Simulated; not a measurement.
Q: All-electron atom: the curium ion Cm86+ in [Ne]. Calculated with a radial shooting solver on a logarithmic mesh with Libxc functionals: scalar-relativistic Kohn-Sham, exchange-only LDA, spin-polarised, spherical densities, point nucleus. Some entries of the table are withheld. Estimate them.

orbital,occ.,eigenvalue (hartree),<r> (bohr)
1s,2,-5075.121,(1)
2s,2,(2),(3)
2p,6,(4),(5)
3s,0,-502.5201,0.1282
3p,0,-455.3067,(6)

A: 
(1) 1s <r> (bohr): 0.01277
(2) 2s eigenvalue (hartree): -1220.192
(3) 2s <r> (bohr): 0.05298
(4) 2p eigenvalue (hartree): -1056.682
(5) 2p <r> (bohr): 0.04977
(6) 3p <r> (bohr): 0.1300

Time and hardware: the run behind this took 0.13 s of wall time on one thread (processor not recorded).
